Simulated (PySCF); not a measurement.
**A survey of ¹⁹F NMR shifts**

PySCF calculation with NMR shieldings at PBE0/pcSseg-1/GIAO and geometry: GFN2-xTB; non-relativistic, one averaged value for each set of equivalent atoms, in vacuum, a single conformation.

Shieldings were converted by a linear fit to measured shifts: ¹⁹F (scatter 6.0 ppm rms, 7.0 ppm with the 5 outliers that the fit left out vs CFCl3, solution or neat liquid, with a term for F on sp3 carbon). Occasional misses reach two or three times the rms, and more in compound classes unlike the fitted ones.

(1) Give the ¹⁹F shifts of `C=N[SiH2]CC(=C)C(F)(F)F`, `N#CCC[C@@H]([SiH3])C(F)(F)F`, `C[P@@H](=S)C(F)=C(F)F`, `C/C(C#N)=C(\F)CC(F)(F)F`.

(2) Match the shifts -49.6, -60.2, -83.4 ppm to `FC(F)(F)/C=C\[SiH2]S[SiH3]`, `CN([SiH3])CC#CC(F)(F)F`, `CCOC(F)F`.

## Answers

(1) 
```tsv
compound	environment	δ (ppm)
C=N[SiH2]CC(=C)C(F)(F)F	fluorine of a CF3 group (×3)	-65.3
N#CCC[C@@H]([SiH3])C(F)(F)F	fluorine of a CF3 group (×3)	-63.6
[CH3:1][P@@H:2](=[S:3])[C:4]([F:5])=[C:6]([F:7])[F:8]	F8: vinylic fluorine	-87.2
[CH3:1][P@@H:2](=[S:3])[C:4]([F:5])=[C:6]([F:7])[F:8]	F7: vinylic fluorine	-110.1
[CH3:1][P@@H:2](=[S:3])[C:4]([F:5])=[C:6]([F:7])[F:8]	F5: vinylic fluorine	-201.5
[CH3:1]/[C:2]([C:3]#[N:4])=[C:5](\[F:6])[CH2:7][C:8]([F:9])([F:10])[F:11]	F9/10/11: fluorine of a CF3 group (×3)	-64.1
[CH3:1]/[C:2]([C:3]#[N:4])=[C:5](\[F:6])[CH2:7][C:8]([F:9])([F:10])[F:11]	F6: vinylic fluorine	-80.5
```

(2) -49.6: CN([SiH3])CC#CC(F)(F)F (fluorine of a CF3 group); -60.2: FC(F)(F)/C=C\[SiH2]S[SiH3] (fluorine of a CF3 group); -83.4: CCOC(F)F (fluorine of a CF2 group).

Cost: 7 timed runs behind this (PBE0/pcSseg-1 NMR shielding; inputs of 12 to 18 atoms) took 9.2 to 81 s of wall time each (median 50 s), on one thread of various AMD EPYC, Arm Neoverse and Intel Xeon processors (where recorded). Some hosts were shared with other jobs.
